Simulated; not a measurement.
Calculated with an electronic-structure code (gas phase, PBE0-D4/def2-TZVP geometries, no zero-point term in ΔE). CCSD(T)/CBS adds triple-zeta CCSD(T) − MP2 to the extrapolated MP2 energy (def2 sets, frozen cores). This one scheme is used for every species. DFT in def2-TZVPP. For Ga outer-core shells are correlated without core-valence functions, which leaves a few kJ/mol of doubt a bond. Scalar relativity is left out up to krypton. One conformer a species, not always the lowest.

Consider the hydrogenolysis of a Ga–O bond: `C[O][Ga]([CH3])[SH]` + H₂ → `[CH3][GaH][SH]` + CH₃OH.

Question: Is it downhill or uphill in electronic energy at CCSD(T)/CBS, and by how much? (An estimate is asked.)

Answer: the program gave: Uphill: ΔE = +10.4 kcal/mol.

Question: What do these levels give: PBE-D4, ωB97X-V, r2SCAN0, LC-ωPBE, MP2/def2-SVP, CCSD(T)/def2-SVP? (An estimate is asked.)

Answer: the program gave: PBE-D4 9.6, ωB97X-V 9.5, r2SCAN0 8.8, LC-ωPBE 7.6, MP2/def2-SVP 13.1, CCSD(T)/def2-SVP 11.3 kcal/mol.

Largest T1 diagnostic among the species: 0.013.

The D4 term adds +2.5 kcal/mol with B3LYP and +1.4 kcal/mol with PBE0; it sums over pairs of atoms, weighted by their polarisabilities, and B3LYP, whose exchange is more repulsive, gets the larger term. In def2-TZVPP, CCSD(T) changes the Hartree–Fock value by +5.3 kcal/mol (the triples alone add +1.3 kcal/mol) and MP2 changes it by +7.1 kcal/mol. Leaving LDA and LC-ωPBE aside and taking each functional with its dispersion term where it has one, the values, not all of them listed here, spread over 3.6 kcal/mol, from B97M-V to BLYP-D4. LDA lies +0.9 kcal/mol from PBE without D4.

B3LYP here is the variant with VWN-RPA as its local correlation; programs differ in this.

Wall-clock times of runs on species here (2 to 12 atoms): CCSD(T)/def2-SVP single point (4 runs), 0.1 to 15 s each on 2 threads, plus one NVIDIA H100 GPU for one of the runs; PBE0-D4/def2-TZVP vibrational analysis (4 runs), 0.15 s to 3.4 min each on 2 threads, plus one NVIDIA H100 GPU for one of the runs. The processor wasn't recorded. Some GPUs were shared, and the program was a development build.
